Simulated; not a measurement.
Reactions of C$_{3}$H$_{8}$AlF, SMILES `CC[CH2][AlH][F]`.

Isolated molecules relaxed with PBE0-D4/def2-TZVP; ΔE leaves out vibrations. CBS: MP2 limit from def2 TZ/QZ plus the TZ coupled-cluster correction, frozen cores. This one scheme is used for every species. Functionals use def2-TZVPP. For Se outer-core shells are correlated without core-valence functions, which leaves a few kJ/mol of doubt a bond. Scalar relativity is left out up to krypton. Each species was taken in one conformer, which may not be the lowest. Close contacts that the SMILES don't draw, and that count in the energies: Al···F 1.96 Å in `[F][AlH][SiH2][SiH2][AlH2]`.

| reaction | PBE0-D4 (kcal/mol) | CCSD/CBS(def2) (kcal/mol) | MP2/CBS(def2) (kcal/mol) | B2PLYP (kcal/mol) |
| --- | --- | --- | --- | --- |
| `CC[CH2][AlH][F]` + `C[SiH2][SiH2][AlH2]` → `[F][AlH][SiH2][SiH2][AlH2]` + `CCCC` | -11.7 | -9.4 | -8.1 | -7.8 |
| `CC[CH2][AlH][F]` → `[CH3][Al]([CH3])[CH2]F` | 47.4 | 51.1 | 53.2 | 49.4 |
| `CC[CH2][AlH][F]` + H₂ → `[F][AlH2]` + propane | -6.6 | -7.7 | -5.4 | -8.1 |
| `CC[CH2][AlH][F]` + `BO` → `BOCCC` + `[F][AlH2]` | 16.5 | 16.1 | 17.9 | 15.5 |
| `CC[CH2][AlH][F]` + `N=CCl` → `N=[C](Cl)[AlH][F]` + propane | -6.1 | -6.3 | -6.6 | -7.3 |
| `CC[CH2][AlH][F]` + `CCF` → `F[CH2][AlH][F]` + `CCCC` | 8.0 | 7.8 | 8.3 | 7.9 |
| `CC[CH2][AlH][F]` + PH₃ → `[F][AlH][PH2]` + propane | -15.0 | -14.0 | -14.1 | -13.9 |
| `CC[CH2][AlH][F]` + dimethyl selenide → `C[Se][AlH][F]` + `CCCC` | -30.6 | -31.0 | -30.8 | -29.9 |
| `CC[CH2][AlH][F]` + `CC(C)NC(C)(C)C` → `CC(C)[NH][AlH][F]` + `CCCC(C)(C)C` | -30.8 | -33.1 | -33.8 | -33.0 |
| `CC[CH2][AlH][F]` → `C[CH2][Al]([CH3])[F]` | -11.2 | -10.6 | -11.0 | -11.2 |

**Question.** Give the CCSD(T)/CBS values in the same order. (Best estimate.)

**Answer.** The program gave: -10.1, 50.7, -6.6, 16.3, -6.7, 7.9, -14.1, -30.7, -32.7, -10.8 kcal/mol.

Largest T1 diagnostic: 0.014, for `[F][AlH][SiH2][SiH2][AlH2]`.

Wall times of runs on species here (2 to 25 atoms): PBE0-D4/def2-TZVPP single point (22 runs), 0.05 to 22 s each on 2 to 6 threads, plus one NVIDIA H100 GPU for 3 of the runs; PBE0-D4/def2-TZVP vibrational analysis (16 runs), 0.15 s to 3.9 min each on 2 to 4 threads. They ran on various AMD EPYC, Arm Neoverse and Intel Xeon processors (where recorded). Some hosts and some GPUs were shared, so the times are rough. The program was a development build.
